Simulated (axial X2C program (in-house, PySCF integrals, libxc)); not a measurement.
Outer orbitals of AtCl⁺ at 2.377 Å, TPSS

Calculated with an in-house relativistic program for diatomic molecules. Spin-free means the one-electron spin-free X2C Hamiltonian; two-component (2c) means X2C with spin–orbit coupling and atomic mean-field two-electron Coulomb and Gaunt terms, so the difference of the two also holds small scalar two-electron terms. Basis: At dyall-cv3z [12s14p10d5f1g], Cl dyall-av3z [9s8p3d2f] (cores contracted in-house); Gaussian nuclei, density fitting, unrestricted open shells. Masses: At 209.987 u, Cl 34.969 u.

The distance is close to the 2c PBE0 minimum; the highest filled and lowest empty levels are listed.

Spin-free orbitals, state M_S = 1/2, Λ = 1 (beyond evenly filled blocks: π+α, π+β, π-α) (Löwdin shares):

```json
{"symmetry": "σα", "occupied": "yes", "ε (eV)": "-29.05", "atomic character": "51% Cl s, 37% At s, 5% Cl p"}
{"symmetry": "σβ", "occupied": "yes", "ε (eV)": "-28.74", "atomic character": "53% Cl s, 34% At s, 5% Cl p"}
{"symmetry": "σα", "occupied": "yes", "ε (eV)": "-26.37", "atomic character": "47% At s, 40% Cl s, 4% Cl p"}
{"symmetry": "σβ", "occupied": "yes", "ε (eV)": "-25.93", "atomic character": "49% At s, 38% Cl s, 5% Cl p"}
{"symmetry": "σα", "occupied": "yes", "ε (eV)": "-17.26", "atomic character": "57% Cl p, 34% At p, 4% Cl s"}
{"symmetry": "σβ", "occupied": "yes", "ε (eV)": "-17.13", "atomic character": "58% Cl p, 33% At p, 4% Cl s"}
{"symmetry": "π-α", "occupied": "yes", "ε (eV)": "-15.61", "atomic character": "67% Cl p, 30% At p"}
{"symmetry": "π+α", "occupied": "yes", "ε (eV)": "-15.61", "atomic character": "67% Cl p, 30% At p"}
{"symmetry": "π+β", "occupied": "yes", "ε (eV)": "-15.21", "atomic character": "71% Cl p, 25% At p"}
{"symmetry": "π-β", "occupied": "yes", "ε (eV)": "-15.21", "atomic character": "71% Cl p, 25% At p"}
{"symmetry": "π+α", "occupied": "yes", "ε (eV)": "-13.57", "atomic character": "64% At p, 31% Cl p, 2% Cl d"}
{"symmetry": "π-α", "occupied": "yes", "ε (eV)": "-13.57", "atomic character": "64% At p, 31% Cl p, 2% Cl d"}
{"symmetry": "π+β", "occupied": "yes", "ε (eV)": "-12.96", "atomic character": "68% At p, 27% Cl p, 3% Cl d"}
{"symmetry": "π-β", "occupied": "no", "ε (eV)": "-12.96", "atomic character": "68% At p, 27% Cl p, 3% Cl d"}
{"symmetry": "σα", "occupied": "no", "ε (eV)": "-10.90", "atomic character": "48% At p, 30% Cl p, 9% At d"}
{"symmetry": "σβ", "occupied": "no", "ε (eV)": "-10.67", "atomic character": "49% At p, 29% Cl p, 9% At d"}
{"symmetry": "σα", "occupied": "no", "ε (eV)": "-4.72", "atomic character": "51% Cl s, 21% At s, 15% Cl p"}
```

A filled and an empty partner (Λ and −Λ, same spin) share one energy because the functional has no current term.

Spinors with spin–orbit coupling (state Ω = 3/2):

```json
{"ω": "1/2", "occupied": "yes", "ε (eV)": "-28.73", "atomic character": "46% At s, 42% Cl s, 6% Cl p", "λ mixture": "100% σ"}
{"ω": "-1/2", "occupied": "yes", "ε (eV)": "-28.40", "atomic character": "46% Cl s, 41% At s, 5% Cl p", "λ mixture": "100% σ"}
{"ω": "1/2", "occupied": "yes", "ε (eV)": "-26.07", "atomic character": "49% Cl s, 38% At s, 5% At p", "λ mixture": "100% σ"}
{"ω": "-1/2", "occupied": "yes", "ε (eV)": "-25.66", "atomic character": "44% Cl s, 43% At s, 5% At p", "λ mixture": "100% σ"}
{"ω": "-1/2", "occupied": "yes", "ε (eV)": "-17.43", "atomic character": "60% At p, 33% Cl p, 4% Cl s", "λ mixture": "68% σ, 32% π"}
{"ω": "1/2", "occupied": "yes", "ε (eV)": "-17.40", "atomic character": "52% At p, 40% Cl p, 4% Cl s", "λ mixture": "81% σ, 19% π"}
{"ω": "-1/2", "occupied": "yes", "ε (eV)": "-15.66", "atomic character": "50% Cl p, 44% At p", "λ mixture": "68% π, 32% σ"}
{"ω": "1/2", "occupied": "yes", "ε (eV)": "-15.31", "atomic character": "50% Cl p, 45% At p, 2% Cl d", "λ mixture": "81% π, 19% σ"}
{"ω": "3/2", "occupied": "yes", "ε (eV)": "-14.97", "atomic character": "71% Cl p, 25% At p", "λ mixture": "100% π"}
{"ω": "-3/2", "occupied": "yes", "ε (eV)": "-14.61", "atomic character": "77% Cl p, 19% At p", "λ mixture": "100% π"}
{"ω": "-1/2", "occupied": "yes", "ε (eV)": "-13.93", "atomic character": "74% Cl p, 22% At p, 2% At d", "λ mixture": "94% π, 6% σ"}
{"ω": "1/2", "occupied": "yes", "ε (eV)": "-13.51", "atomic character": "68% Cl p, 28% At p, 3% At d", "λ mixture": "92% π, 8% σ"}
{"ω": "3/2", "occupied": "yes", "ε (eV)": "-12.78", "atomic character": "68% At p, 27% Cl p, 3% Cl d", "λ mixture": "100% π"}
{"ω": "-3/2", "occupied": "no", "ε (eV)": "-12.09", "atomic character": "74% At p, 21% Cl p, 3% Cl d", "λ mixture": "100% π"}
{"ω": "1/2", "occupied": "no", "ε (eV)": "-10.44", "atomic character": "51% At p, 28% Cl p, 9% At d", "λ mixture": "91% σ, 9% π"}
{"ω": "-1/2", "occupied": "no", "ε (eV)": "-10.24", "atomic character": "50% At p, 28% Cl p, 9% At d", "λ mixture": "94% σ, 6% π"}
{"ω": "1/2", "occupied": "no", "ε (eV)": "-4.72", "atomic character": "48% Cl s, 22% At s, 16% Cl p", "λ mixture": "100% σ"}
```

(1) How does the gap between the highest filled and lowest empty level change from the spin-free to the 2c table?

Mulliken charges and populations of the two-component result (they depend on the basis, above all on diffuse functions):

At 1.02 e (s 11.97 p 27.91 d 30.07 f 14.03), Cl -0.02 e (s 5.99 p 10.97 d 0.05 f 0.01). ⟨Lz⟩ = 0.97 ħ and ⟨Sz⟩ = 0.53 ħ (0.43 and 0.10 on the two atoms), which add up to Ω.

The state is one determinant whose occupation by symmetry is held fixed; it was picked as the lowest of a PBE0 search that is not exhaustive. Density functionals use the spin component along the axis (collinear). The functionals have no current-density term, which raises determinants with orbital currents, atoms included.

## Answers

(1) From 0.00 to 0.69 eV at TPSS, a change of 0.69 eV.

Time and hardware: 3 timed runs behind this (inputs of 2 atoms) took 12 to 53 s of wall time each, on one thread of Arm Neoverse V1. The hosts were shared, so the times are rough.
